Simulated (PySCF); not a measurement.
Caution: the highest occupied level lies above zero, so the state may not be bound.

B3LYP has the VWN-RPA correlation part, as in Gaussian. Delta-SCF ions had no search for a lower state. 

Cartesian coordinates (Å):
SMILES: [CH2-]OC
```xyz
8

C      1.2459     0.3599     0.3166
O      0.1040     0.0349    -0.5781
C     -1.0401    -0.2939     0.1423
H      2.0588    -0.3183    -0.0070
H      1.5714     1.3704     0.0025
H     -1.3723     0.5310     0.7962
H     -0.8826    -1.1683     0.7972
H     -1.8453    -0.5258    -0.5749
```
Charge -1, spin multiplicity 1.

Task: Give the vertical detachment energy (Delta-SCF), HOMO and total energy at the level B3LYP-D3(BJ)/def2-TZVPD (PySCF).

Result: 
The vertical detachment energy (Delta-SCF) is 0.69 eV and the HOMO comes out as 1.49 eV. The total energy is -154.4302 Ha.
